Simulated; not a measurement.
Q: Spin polarisation of the 5d4 shell in neutral tungsten. Start: [Xe] 4f14 5d(up 2, down 2) 6s2; electrons of 5d are moved from spin down to spin up, other shells keep equal spins. All-electron calculation, non-relativistic Kohn-Sham, PBE, spin-polarised, spherical densities, point nucleus. Program: a radial shooting solver on a logarithmic mesh with Libxc functionals. Estimate the energy gained and the exchange splitting at a moment of 4 Bohr magnetons.

A: At moment 4 the spin-polarisation energy is -2.401 eV and the 5d exchange splitting 2.396 eV, that is 0.599 eV per Bohr magneton; E = -I m^2/4 would give I = 0.600 eV.

Time and hardware: two timed runs behind this took 0.19 s of wall time each, on one thread (processor not recorded).
